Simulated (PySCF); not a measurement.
These are PySCF with PBE-D3(BJ)/def2-TZVP // BP86-D3(BJ)/def2-SVP values and carry that method's errors. Isolated molecules, 0 K electronic values unless said otherwise. One relaxed conformer stands for a flexible species; it need not be the lowest. 

Reference species: [Zr(formamidinato)(Cl)3] (neutral, multiplicity 1).

```json
{
  "charge on the central atom (Mulliken)": "1.23 e",
  "coordination_number": "6",
  "mean_distance_from_the_central_atom_to_its_bonded_neighbours": "2.370 Å"
}
```

Changed species: [Zr(formamidinato)(OH)3] (X = OH; the reference has X = Cl).

Question: What does the change do to the charge on the central atom (Mulliken), coordination number and mean distance from the central atom to its bonded neighbours?

Answer: the charge on the central atom (Mulliken) rises by 0.28 e, to 1.51 e; the coordination number stays essentially unchanged; the mean distance from the central atom to its bonded neighbours falls by 0.176 Å, to 2.194 Å.
